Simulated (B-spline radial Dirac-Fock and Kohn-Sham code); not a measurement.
Scattering functions of Po⁷¹⁺

System: Po⁷¹⁺, configuration [Ne] 3s2 3p1.

Input of the calculation (task.json; shells as n, l, electrons):

```json
{"items": [{
  "Z": 84,
  "q": 71,
  "cfg": [[1, 0, 2], [2, 0, 2], [2, 1, 6], [3, 0, 2], [3, 1, 1]],
  "A": 209,
  "rrms": 5.5628,
  "do": ["scatter"],
  "s": [0.0, 0.05, 0.1, 0.15, 0.2, 0.25, 0.3, 0.35, 0.4, 0.45, 0.5, 0.6, 0.7, 0.8, 0.9, 1.0, 1.1, 1.2, 1.4, 1.6, 1.8, 2.0, 2.5, 3.0, 3.5, 4.0, 5.0, 6.0],
  "pz": [0, 0.1, 0.15, 0.21, 0.31, 0.45, 0.65, 0.95, 1.4, 2.0, 2.9, 4.2, 6.1, 8.9, 13.0, 19.0, 27.0, 40.0, 58.0, 84.0, 120.0],
  "hv_scatter": [5000, 8047.8, 17479.3, 20000, 50000, 100000, 200000, 1000000]
}]}
```

Command: `python xray_run.py task.json out`

Level of theory: Dirac-Fock densities; a radial B-spline solver. f₀ is the Fourier transform of the spherical electron density, S the Waller-Hartree incoherent function, and s = sin θ/λ.

| s (Å⁻¹) | f₀ | S |
| --- | --- | --- |
| 0 | 13.000 | 0.000 |
| 0.05 | 12.998 | 0.003 |
| 0.1 | 12.991 | 0.013 |
| 0.15 | 12.980 | 0.028 |
| 0.2 | 12.965 | 0.050 |
| 0.25 | 12.946 | 0.079 |
| 0.3 | 12.922 | 0.113 |
| 0.35 | 12.894 | 0.153 |
| 0.4 | 12.862 | 0.199 |
| 0.45 | 12.826 | 0.250 |
| 0.5 | 12.786 | 0.307 |
| 0.6 | 12.694 | 0.436 |
| 0.7 | 12.587 | 0.583 |
| 0.8 | 12.467 | 0.747 |
| 0.9 | 12.333 | 0.925 |
| 1 | 12.186 | 1.116 |
| 1.1 | 12.029 | 1.316 |
| 1.2 | 11.862 | 1.523 |
| 1.4 | 11.502 | 1.952 |
| 1.6 | 11.116 | 2.385 |
| 1.8 | 10.714 | 2.811 |
| 2 | 10.303 | 3.220 |
| 2.5 | 9.285 | 4.141 |
| 3 | 8.345 | 4.918 |
| 3.5 | 7.520 | 5.591 |
| 4 | 6.812 | 6.203 |
| 5 | 5.659 | 7.308 |
| 6 | 4.717 | 8.270 |

f₀ starts at the number of electrons, 13, and has fallen to half at s ≈ 4.27 Å⁻¹. The sum of ⟨r²⟩ over the electrons is 0.1181 bohr².
